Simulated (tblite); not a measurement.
Computed values, GFN2-xTB/tblite, gas phase, harmonic and unscaled. Against measured fundamentals such values can be off by several per cent, at times by over 20. Modes of hydrogen on phosphorus and silicon can be 10 to 20 % off. One conformer each. Thermal functions are those of the rigid rotor and harmonic oscillator, without mixing of conformers.

**Question.** Order these by their heat capacity Cp at 200 K, highest first (cal/(mol K)).
A. `CCC[P@@](C)(=O)C(C)C`
B. `[SiH3]Sc1ccon1`
C. `C(C)C[P@@H](=O)CC(C)C`
D. `CC(C)C(F)C(C)C`
E. `Cc1cpccc1N(C)C`
F. `C(C(CCF)(C)C)C`

**Answer.** A (37.4), C (34.7), E (31.2), D (29.9), F (29.4), B (21.5).

```json
{"SMILES": "CCC[P@@](C)(=O)C(C)C", "atoms": "26", "mass (u)": "148.10", "symmetry number": "1", "modes under 300 cm⁻¹": "12", "ZPE (kcal/mol)": "142.6", "S translation (cal/(mol K))": "38.9", "S rotation": "28.7", "S vibration": "28.9", "S": "96.6", "Cp": "37.4"}
{"SMILES": "CCC[P@@H](=O)CC(C)C", "atoms": "26", "mass (u)": "148.10", "symmetry number": "1", "modes under 300 cm⁻¹": "11", "ZPE (kcal/mol)": "142.9", "S translation (cal/(mol K))": "38.9", "S rotation": "28.8", "S vibration": "25.4", "S": "93.1", "Cp": "34.7"}
{"SMILES": "Cc1cpccc1N(C)C", "atoms": "22", "mass (u)": "153.07", "symmetry number": "1", "modes under 300 cm⁻¹": "8", "ZPE (kcal/mol)": "113.3", "S translation (cal/(mol K))": "39.0", "S rotation": "28.8", "S vibration": "17.8", "S": "85.6", "Cp": "31.2"}
{"SMILES": "CC(C)C(F)C(C)C", "atoms": "23", "mass (u)": "118.12", "symmetry number": "1", "modes under 300 cm⁻¹": "9", "ZPE (kcal/mol)": "129.7", "S translation (cal/(mol K))": "38.3", "S rotation": "27.5", "S vibration": "18.0", "S": "83.8", "Cp": "29.9"}
{"SMILES": "CCC(C)(C)CCF", "atoms": "23", "mass (u)": "118.12", "symmetry number": "1", "modes under 300 cm⁻¹": "8", "ZPE (kcal/mol)": "129.9", "S translation (cal/(mol K))": "38.3", "S rotation": "27.7", "S vibration": "18.3", "S": "84.3", "Cp": "29.4"}
{"SMILES": "[SiH3]Sc1ccon1", "atoms": "12", "mass (u)": "130.99", "symmetry number": "1", "modes under 300 cm⁻¹": "5", "ZPE (kcal/mol)": "45.9", "S translation (cal/(mol K))": "38.6", "S rotation": "27.2", "S vibration": "10.2", "S": "76.0", "Cp": "21.5"}
```

Entropies and Cp are for 200 K and 1 bar.

Time and hardware: 6 timed runs behind this (GFN2-xTB harmonic vibrations; inputs of 12 to 26 atoms) took 0.84 to 1.7 s of wall time each (median 1.1 s), on one thread of various AMD EPYC and Arm Neoverse processors. The hosts were shared with other jobs.
